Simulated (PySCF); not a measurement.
# Frontier orbitals and the lowest excitations

C4H5F3O2S.
Z-matrix (Å and degrees, PBE0-D3(BJ)/def2-SVP geometry), rows numbered from 1:
```
C 
C   1  1.3297
C   2  1.5054  1  123.49
F   3  1.3340  2  110.83  1   -12.27
F   3  1.3413  2  110.85  1  -131.31
F   3  1.3237  2  112.15  1   108.38
S   2  1.8008  1  117.82  3   174.39
C   7  1.7804  2  104.99  1   112.70
O   7  1.4555  2  107.16  1  -132.34
O   7  1.4589  2  106.33  1    -1.06
H   1  1.0934  2  119.30  3  -177.68
H   1  1.0925  2  120.92  3     1.65
H   8  1.0968  7  109.11  2   -60.43
H   8  1.0990  7  104.39  2  -178.71
H   8  1.0955  7  109.45  2    62.61
```

Method used: PySCF, TDDFT CAM-B3LYP/def2-SVPD, vertical, gas phase, core orbitals frozen in the response.

Kohn–Sham orbitals with the atoms that hold most of them (Löwdin shares over 4%, at most four atoms; ? is withheld):

| orbital | ε (eV) | atoms |
| --- | --- | --- |
| LUMO+2 | 1.37 | S7 32%, H12 12%, C1 11%, H14 10% |
| LUMO+1 | 0.86 | S7 22%, C1 14%, C8 11%, H13 10% |
| LUMO | -0.81 | C1 39%, C2 29%, H12 6%, H11 6% |
| HOMO | -10.30 | ? |
| HOMO-1 | -10.60 | ? |
| HOMO-2 | -11.05 | O10 28%, C2 20%, C1 17%, O9 14% |
| HOMO-3 | -11.26 | O10 30%, O9 21%, C2 16%, C1 13% |

**Question.** Which atoms hold the HOMO-1, and with what shares?

**Answer.** O9 (bonded to S) 45%; O10 (bonded to S) 34%; S7 (bonded to 2 C and 2 O) 7%; C8 (bonded to S and 3 H) 4%. By element: oxygen 79%, sulfur 7%, carbon 4% or more.

**Question.** Give the leading atoms of the HOMO.

**Answer.** O9 (bonded to S) 36%; O10 (bonded to S) 21%; C2 (bonded to 2 C and S) 12%; S7 (bonded to 2 C and 2 O) 10%. By element: oxygen 57%, carbon 12% or more, sulfur 10%.

**Question.** How does S1 compare with the orbital gap of 9.49 eV?

**Answer.** S1 is at 6.07 eV (f = 0.0059), 3.42 eV below the gap, made of HOMO→LUMO (92%). 

**Question.** Give energy, strength and leading configuration of S1 and S2, and follow the Löwdin shares of the leading atoms from the occupied to the empty orbital.

**Answer.** 
- S1 (6.07 eV, f 0.0059), HOMO→LUMO (92%): O9 36% → at most 6%, O10 21% → at most 6%, C1 at most 11% → 39%, C2 12% → 29%
- S2 (6.63 eV, f 0.0088), HOMO-1→LUMO (93%): O9 45% → at most 6%, O10 34% → at most 6%, C1 at most 5% → 39%, C2 at most 5% → 29%

Löwdin shares depend on the basis, the more so with diffuse functions.

One conformer stands for the species.

Time and hardware: the TDDFT CAM-B3LYP/def2-SVPD run behind this (15 atoms in its input) took 7.6 min on one thread (processor not recorded).
